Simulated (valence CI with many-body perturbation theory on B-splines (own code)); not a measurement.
# Which ion has this spectrum?

A relativistic CI+MBPT calculation for an atom or ion with 40 electrons gives these levels (eV):

| J | Parity | E | g |
| --- | --- | --- | --- |
| 0 | even | 0.00 |  |
| 1 | even | 98.13 | 1.49 |
| 4 | even | 105.97 | 1.05 |
| 2 | even | 108.37 | 1.17 |
| 3 | even | 110.11 | 1.09 |
| 2 | even | 201.30 | 1.35 |
| 0 | even | 201.82 |  |
| 4 | even | 204.02 | 1.13 |
| 3 | even | 204.97 | 1.20 |
| 5 | even | 207.38 | 1.08 |
| 6 | even | 209.58 | 1.06 |
| 1 | even | 210.76 | 1.02 |
| 3 | even | 212.01 | 1.03 |
| 4 | even | 213.14 | 1.03 |

The energies are calculated, and their last digits are not significant.

Question: Which is it?
A. Db65+
B. Rf64+
C. Lr63+
D. No62+

Answer: C. Lr63+, ground level (4d3/2^4) J=0.

Run time: the run behind this needed 90 s on one thread of Intel Xeon 6975P-C (Granite Rapids). The host was shared, so the time is rough.
